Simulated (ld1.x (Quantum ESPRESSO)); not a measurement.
## Transferability test, ultrasoft potential for magnesium

Mg (Z = 12), ultrasoft, made with ld1.x (Quantum ESPRESSO) 7.5 (LDA (PZ), scalar-relativistic). Core [He], reference 2s2 2p6 3s1.5 3p0 (charge +0.5). Waves: 2s (bound): rcut 1.10, rcutus 1.25 bohr; 3s (bound): rcut 1.10, rcutus 1.25 bohr; 2p (bound): rcut 1.00, rcutus 1.10 bohr; 3p (bound, empty): rcut 1.00, rcutus 1.10 bohr; 3d channel at -0.05 Ry: rcut 0.80, rcutus 1.05 bohr; 3d channel at 2.7 Ry: rcut 0.80, rcutus 1.05 bohr. Local part: all-electron potential smoothed inside 1.05 bohr (lloc = -1). Core correction: a·sin(br)/r model core inside 0.85 bohr. Augmentation charge: PSQ, inside the norm-conserving radii.

Energies are relative to the spin-unpolarised reference configuration 2s2 2p6 3s1.5 3p0; without spin polarisation the order of configurations can differ from experiment. Spin-polarised rows fill each open shell by Hund’s rule, majority spin first.

Its overlap operator is not positive definite in a basis up to 400 Ry (lowest eigenvalue s -1.68), so the file is unfit for use: the generalised eigenproblem breaks down once the basis is large enough, and its test numbers describe a broken file.

| valence configuration | charge | ΔE all-electron (eV) | error AE − PS (meV) |
| --- | --- | --- | --- |
| 2s2 2p6 3s2 3p0 | 0 | -3.192 | +0.1 |
| 2s2 2p6 3s1 3p0 | +1 | 4.882 | 0.0 |
| 2s2 2p6 3s0 3p0 | +2 | 19.930 | -2.8 |
| 2s2 2p5 3s2 3p0 | +1 | 55.453 | -749 |
| 2s2 2p6 3s1 3p1 | 0 | 0.331 | -0.1 |
| 2s1 2p6 3s2 3p0 | +1 | 87.716 | -322 |
| 2s2 2p6 3s0 3p2 | 0 | 4.077 | -0.9 |
| 2s2 2p6 3s1.5 3p0 (spin-polarised) | +0.5 | -0.057 | +0.1 |
| 2s2 2p6 3s1 3p0 (spin-polarised) | +1 | 4.561 | +0.2 |

The ghost test of this file was not conclusive.

Cost: the run behind this took 1.5 s on one thread (processor not recorded).
